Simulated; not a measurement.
Isomers of C2H8Ge, B3LYP-D3(BJ)/def2-TZVP minima; one conformer of each, the lowest of an xTB search, which can miss the lowest at this level.

A: [GeH2]([CH3])[CH3]

B: C[CH2][GeH3]

Codes used: the program. Values without a source in brackets are computed.

Task: Rank these by electronic energy (lowest first), as B97M-V/def2-TZVPP gives it.

Result: A (0.00 kcal/mol), B (8.83 kcal/mol)
